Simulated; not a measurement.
`C=[CH][AlH][F]` + NH₃ → `C=[CH][AlH][NH2]` + H–F  (ligand exchange at the Al–F bond)

Gas-phase electronic energies from the program, PBE0-D4/def2-TZVP geometries. CCSD(T)/CBS adds triple-zeta CCSD(T) − MP2 to the extrapolated MP2 energy (def2 sets, frozen cores). This one scheme is used for every species. DFT in def2-TZVPP. Each species was taken in one conformer, which may not be the lowest.

`C=[CH][AlH][F]`:

Z-matrix (Å, degrees):
```
C
C 1 1.336
H 1 1.089 2 121.9
H 1 1.089 2 123.0 3 -180.0
Al 2 1.926 1 117.9 3 0.0
H 2 1.089 1 117.5 3 -180.0
F 5 1.652 2 120.4 1 179.9
H 5 1.578 2 121.7 1 -0.1
```

NH₃:

Z-matrix (Å, degrees):
```
N
H 1 1.013
H 1 1.013 2 107.1
H 1 1.013 2 107.1 3 -114.5
```

`C=[CH][AlH][NH2]`:

Cartesian coordinates in Å:
```
C 0.344 -0.680 1.631
C 0.663 -1.040 0.387
Al 0.114 -0.035 -1.184
N -0.884 1.410 -0.974
H 0.655 -1.245 2.508
H -0.250 0.207 1.844
H 1.263 -1.946 0.289
H 0.514 -0.438 -2.664
H -1.204 1.984 -1.737
H -1.216 1.782 -0.100
```

H–F:

Z-matrix (Å, degrees):
```
F
H 1 0.920
```

| level | ΔE (kJ/mol) | difference from CCSD(T)/CBS |
| --- | --- | --- |
| LDA (SPW92) | 91.4 | -6.2 |
| BLYP-D4 | 100.4 | 2.8 |
| r2SCAN-D4 | 101.1 | 3.5 |
| BHLYP-D4 | 102.7 | 5.1 |
| ωB97M-V | 100.6 | 3.0 |
| PBE-QIDH | 98.3 | 0.7 |
| revPBE | 101.2 | 3.6 |
| BLYP | 107.2 | 9.6 |
| r2SCAN | 102.1 | 4.5 |
| PBE0 | 98.7 | 1.1 |
| LC-ωPBE | 101.2 | 3.6 |
| HF/def2-SVP | 109.8 | 12.2 |
| MP2/def2-SVP | 103.9 | 6.3 |
| MP2/def2-TZVPP | 97.6 | 0.0 |
| SCS-MP2/def2-TZVPP | 100.4 | 2.8 |
| CCSD(T)/def2-TZVPP | 97.8 | 0.2 |
| CCSD(T)/CBS | 97.6 | 0 |

Largest T1 diagnostic among the species: 0.012.

At CCSD(T), def2-SVP lies +5.2 kJ/mol from the extrapolated value and def2-TZVPP +0.2 kJ/mol. In def2-TZVPP, CCSD(T) changes the Hartree–Fock value by −12.2 kJ/mol (the triples alone add −1.7 kJ/mol) and MP2 changes it by −12.4 kJ/mol. Leaving LDA and LC-ωPBE aside and taking each functional with its dispersion term where it has one, the values, not all of them listed here, spread over 12.3 kJ/mol, from revPBE-D4 to B97M-V. LDA lies −7.8 kJ/mol from PBE without D4.

CCSD(T)/CBS has its own doubt, a few kJ/mol and more with outer-core shells, so smaller differences from it don't rank the levels.

Wall-clock times of runs on species here (2 to 10 atoms): BLYP-D4/def2-TZVPP single point (4 runs), 0.15 to 2.5 s each; PBE0-D4/def2-TZVPP single point (4 runs), 0.15 to 3.3 s each; PBE-D4/def2-TZVPP single point (4 runs), 0.2 to 3.1 s each; r2SCAN-D4/def2-TZVPP single point (4 runs), 0.5 to 5.5 s each; PBE0-D4/def2-TZVP relaxation (4 runs), 0.76 to 83 s each; PBE0-D4/def2-TZVP vibrational analysis (4 runs), 1.2 s to 2.6 min each. They ran on 2 threads of AMD EPYC 7R13 or Arm Neoverse V1 (where recorded). Some hosts were shared with other jobs. The program was a development build.
